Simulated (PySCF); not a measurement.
CoO, quartet, at a GFN2-xTB geometry (such geometries of metal compounds can be far from the true shape).

The PySCF input:
```python
from pyscf import gto, scf, dft, solvent

mol = gto.M(
    atom='''
Co   -0.000000   -0.000000   -0.352241
O     0.000000    0.000000    1.188813
''',
    basis='def2-tzvp',
    charge=0,
    spin=3,
    verbose=4,
)

mf = dft.UKS(mol)
mf.xc = 'b3lyp'
mf = mf.ddCOSMO()
mf.with_solvent.eps = 19.264
mf.kernel()
```

**Question.** Give the dipole moment at the level B3LYP/def2-TZVP, ddCOSMO(2-propanol) in PySCF.

**Answer.** 7.61 D

**Question.** Give the total energy at the level B3LYP/def2-TZVP, ddCOSMO(2-propanol).

**Answer.** -1458.033892 Ha

These values belong to the state on which the SCF converged, which isn't shown to be the lowest.

**Question.** Roughly what does it cost on one core?

**Answer.** about 14 core-seconds (a rough figure).
